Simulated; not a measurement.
The gradient vanishes at this geometry of [YCl3]+.

```xyz
4

Y      0.0000     0.0000     0.0000
Cl     2.3441    -0.3827    -0.6457
Cl    -0.8892    -1.0095     2.0613
Cl    -1.4548     1.3924    -1.4156
```
Charge +1, spin multiplicity 2.

Q: Minimum or saddle, according to PBE0/def2-TZVP with def2 ECPs, unrestricted?

A: First-order saddle, 49i cm⁻¹. Modes (cm⁻¹): 49i, 16, 16, 175, 175, 312. The lowest imaginary mode moves mainly Y1, Cl2, Cl3, Cl4. Stepping along it and relaxing lowers the energy by 3.05 kcal/mol: the bonds are kept (that point against this one: sorted bond angles differing by up to 18°), and the point group is then C3v (saddle of order 2, 75i, 75i cm⁻¹). Further pushes lead 10.1 kcal/mol lower still, to a minimum (Cs; the three Y–Cl bonds are kept, and two Cl atoms close in to form a long Cl–Cl half bond). At the final point <S²> = 0.76. Spin–orbit coupling is left out, which matters for heavy atoms. The multiplicity was held at 2; other spin states were not compared, and one may lie lower.
